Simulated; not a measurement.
Reaction (formal exchange of groups at a Ge–Cl bond): `[OH][GeH]([Cl])[Cl]` + `CCl` → `[OH][GeH]([Cl])[CH2]Cl` + HCl

Computed with an electronic-structure code on PBE0-D4/def2-TZVP structures; ΔE is electronic, products minus reactants. CCSD(T)/CBS is the MP2 limit (def2-TZVPP, def2-QZVPP) plus CCSD(T) − MP2 in def2-TZVPP, frozen cores. This one scheme is used for every species. DFT in def2-TZVPP. B3LYP here is the variant with VWN-RPA as its local correlation; programs differ in this. For Ge outer-core shells are correlated without core-valence functions, which leaves a few kJ/mol of doubt a bond. Scalar relativity is left out up to krypton. Each species was taken in one conformer, which may not be the lowest.

```json
{"species": "`[OH][GeH]([Cl])[Cl]`", "B3LYP energy (Eh)": "-3074.08410"}
{"species": "`CCl`", "B3LYP energy (Eh)": "-500.15863"}
{"species": "`[OH][GeH]([Cl])[CH2]Cl`", "B3LYP energy (Eh)": "-3113.36840"}
{"species": "HCl", "B3LYP energy (Eh)": "-460.83627"}
```

(1) Work out ΔE.

Largest T1 diagnostic among the species: 0.010.

Results:

(1) ΔE = (-3113.36840) + (-460.83627) − (-3074.08410) − (-500.15863) = 0.03806 Eh = +1.04 eV. CCSD(T)/CBS gives +0.91 eV.

The D4 term adds −0.05 eV with B3LYP and −0.03 eV with PBE0; it sums over pairs of atoms, weighted by their polarisabilities, and B3LYP, whose exchange is more repulsive, gets the larger term. In def2-TZVPP, CCSD(T) changes the Hartree–Fock value by −0.24 eV (the triples alone add −0.02 eV) and MP2 changes it by −0.23 eV.

Wall-clock times of runs on species here (2 to 9 atoms): PBE0-D4/def2-TZVPP single point (4 runs), 0.2 to 5 s each on 2 to 4 threads; CCSD(T)/def2-QZVPP single point (2 runs), 0.95 to 28 s each on 2 threads; PBE0-D4/def2-TZVP vibrational analysis (3 runs), 1.5 to 77 s each on 2 threads; CCSD(T)/def2-TZVPP single point (4 runs), 0.25 s to 5.1 min each on 2 to 4 threads. The processor was Arm Neoverse V1 (where recorded). Some hosts were shared, and the program was a development build.
